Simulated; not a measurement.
Results of a calculation; reference values are marked as such.
The californium ion Cf60+, configuration [Kr] 4d2. Code: a radial shooting solver on a logarithmic mesh with Libxc functionals. Model: Dirac Kohn-Sham, PBE, spin-unpolarised, spherical densities, point nucleus; open shells fill j = l - 1/2 first.

Normalised radial functions P(r) = r R(r) (large component), r in bohr:

| r | 3p3/2 | 4f5/2 |
|---|---|---|
| 0.00189 | 0.0471 | 0.0000 |
| 0.002709 | 0.0885 | 0.0000 |
| 0.003852 | 0.1613 | 0.0000 |
| 0.005521 | 0.2904 | 0.0001 |
| 0.007851 | 0.4977 | 0.0004 |
| 0.01125 | 0.8177 | 0.0014 |
| 0.016 | 1.2270 | 0.0047 |
| 0.02293 | 1.6368 | 0.0156 |
| 0.03261 | 1.7570 | 0.0483 |
| 0.04674 | 1.1699 | 0.1423 |
| 0.06646 | -0.3108 | 0.3679 |
| 0.09526 | -2.1515 | 0.8352 |
| 0.1365 | -2.9118 | 1.5358 |
| 0.1942 | -2.0106 | 2.1070 |
| 0.2783 | -0.6664 | 1.9581 |
| 0.3957 | -0.0903 | 1.0478 |
| 0.5672 | -0.0032 | 0.2465 |
| 0.8064 | 0.0000 | 0.0192 |

3p3/2: eigenvalue -8372.5 eV, 1 radial node at r = 0.0625 bohr, <r> = 0.142 bohr, 90 % of the charge inside 0.212 bohr. 4f5/2 (empty): eigenvalue -3503.9 eV, 0 radial nodes, <r> = 0.252 bohr, 90 % of the charge inside 0.372 bohr.

Timing: the calculation behind this took 0.1 s of wall time on one thread (processor not recorded).
